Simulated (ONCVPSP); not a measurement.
**Varying the ONCV potential for Am (Z = 95)**

Base potential:

ONCVPSP 4.0.1 input, shortened (lines: element, Z, core and valence counts, functional; n l f; lmax; l rc ep ncon nbas qcut; lloc lpopt rc5 dvloc0; l nproj debl; icmod fcfact rcfact), LDA (Perdew-Zunger), scalar-relativistic:

```
  Am 95.00   14    4        3      upf
    1    0    2.00
    2    0    2.00
    2    1    6.00
    3    0    2.00
    3    1    6.00
    3    2   10.00
    4    0    2.00
    4    1    6.00
    4    2   10.00
    4    3   14.00
    5    0    2.00
    5    1    6.00
    5    2   10.00
    6    0    2.00
    5    3    7.00
    6    1    6.00
    6    2    1.00
    7    0    1.00
    3
    0    2.60    0.00    3    7    2.40
    1    2.75    0.00    5    9    6.30
    2    4.00    0.00    4    8    4.10
    3    1.10    0.00    5    9   10.20
    3    5    1.10    0.00
    0    1    3.10
    1    2    1.50
    2    2    1.70
    3    0    1.70
    0    0.00    0.00
```

Cutoffs, loose and tight: the cutoffs (Ha) at which the residual kinetic energy of the hardest occupied pseudo-wave falls to 1 and 0.1 mHa per electron. They do not see the model core or the augmentation charge, which bear on the density cutoff. Test errors are all-electron minus pseudo excitation energies from the reference, over the configurations 5f7 6p6 6d0 7s2; 5f7 6p6 6d0 7s1; 5f7 6p6 6d0 7s0; 5f8 6p6 6d0 7s0. A dash means not determined; rows that change the core or the reference have their own tests. The largest error is taken over the tests solved by every variant that gives reliable tests at all: 5f7 6p6 6d0 7s1; 5f7 6p6 6d0 7s2; 5f8 6p6 6d0 7s0.

A true bound ghost makes a file unfit for plane-wave use even where its test errors are small: the radial tests pick states by their node count and pass the ghost by.

```csv
change,outcome,"cutoff, loose","cutoff, tight",bound ghosts,GHOST(+) flags above zero,largest test error (meV)
base,generated,209 Ha,268 Ha,"s, p",d,-161
f: qcut 6.1,"failed: ERROR pspot: first pseudo wave function has node, program will stop",–,–,–,–,–
f: qcut 7.7,"failed: ERROR pspot: first pseudo wave function has node, program will stop",–,–,–,–,–
f: qcut 11.1,generated,92 Ha,249 Ha,"s, p",d,-145
f: qcut 12,generated,69 Ha,168 Ha,"s, p",d,-144
```

Question: What comes out with this change to the base: f: qcut 9?

Answer: outcome: generated; cutoff, loose: 249 Ha; cutoff, tight: 283 Ha; bound ghosts: s; GHOST(+) flags above zero: p, d; largest test error (meV): -140.

Question: What comes out with this change to the base: f: qcut 13.3?

Answer: outcome: generated; cutoff, loose: 73 Ha; cutoff, tight: 85 Ha; bound ghosts: s, p; GHOST(+) flags above zero: d; largest test error (meV): -144.

Question: What comes out with this change to the base: f: qcut 15.4?

Answer: outcome: generated; cutoff, loose: 81 Ha; cutoff, tight: 96 Ha; bound ghosts: s, p; GHOST(+) flags above zero: d; largest test error (meV): -143.

Reading the sweep of the qcut of the f channel (base included, trends over the rows without a ghost): Bound ghosts are found at 9, 10.2, 11.1, 12, 13.3, 15.4 1/bohr. Every judged row has one, so this setting neither creates nor removes them. The generation fails at 6.1, 7.7 1/bohr.

Run times: 8 timed runs behind this (2 unconverged or failed) lasted 2.5 to 6.4 s of wall time each (median 6.3 s), on one thread (processor not recorded).
